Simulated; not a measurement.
The numbers below are computed, except where a source is named.
Kinetic energies: the exact non-interacting value of the Kohn-Sham orbitals and orbital-free approximations, as 100 (|E| - |E exact|)/|E exact|, negative where the magnitude is too small. Species: Hs+ [Rn] 5f14 6d5 7s2; Ra2+ [Rn]; Og [Rn] 5f14 6d10 7s2 7p6. Code: a radial shooting solver on a logarithmic mesh with Libxc functionals. Model: non-relativistic Kohn-Sham, exchange-only B88, spin-polarised, spherical densities, point nucleus. Every spin shell is full or empty, so the densities are truly spherical. Functionals are evaluated on that one density, not self-consistently.

| functional | Hs+ | Ra2+ | Og |
|---|---|---|---|
| exact (hartree) | 37553.9 | 23093.9 | 46324.4 |
| Thomas-Fermi | -4.18 | -4.46 | -4.08 |
| TF + vW | +27.81 | +29.82 | +26.98 |
| TF + vW/9 | -0.62 | -0.65 | -0.63 |
| TF + vW/5 | +2.22 | +2.39 | +2.13 |
| APBEK | +0.06 | +0.06 | +0.04 |
| revAPBEK | +0.17 | +0.19 | +0.15 |
| Thakkar | -0.85 | -0.79 | -0.89 |
| Pearson | -0.75 | -0.79 | -0.74 |
| Ernzerhof | -0.44 | -0.45 | -0.46 |

Time and hardware: 3 timed runs behind this needed 0.28 to 0.33 s of wall time each, on one thread (processor not recorded).
